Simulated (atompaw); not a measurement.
**PBE PAW (atompaw) dataset for Sn (Z = 50), scalar-relativistic all-electron reference.**

```json
{"Element": "tin (Sn)", "Generator": "atompaw 4.2.0.5", "Type": "PAW", "Functional": "PBE", "Relativity": "scalar-relativistic", "Frozen core": "[Kr] 4d10", "Valence charge": "4", "Reference configuration": "5s2 5p2", "Partial waves": "5s (bound): rc 2.35 bohr; 5s channel at -0.25 Ry: rc 2.10 bohr; 5p (bound): rc 2.30 bohr; 5p channel at 0.35 Ry: rc 2.35 bohr; 5d channel at 0.05 Ry: rc 2.35 bohr", "Local potential": "bessel scheme, radius 1.60 bohr", "Core correction": "smooth core density matched at 2.30 bohr", "Augmentation charge": "sinc compensation charge, radius 2.25 bohr; PAW radius 2.35 bohr; waves and projectors: custom rrkj vanderbiltortho"}
```

Problem. Does the generator finish with these settings?

Solution. No. atompaw 4.2.0.5 stopped with "atompaw: The overlap operator has at least one negative eigenvalue!": the overlap operator built from these waves and projectors is not positive definite.

Cost: the atompaw run behind this lasted 2.7 s of wall time on one thread (processor not recorded).
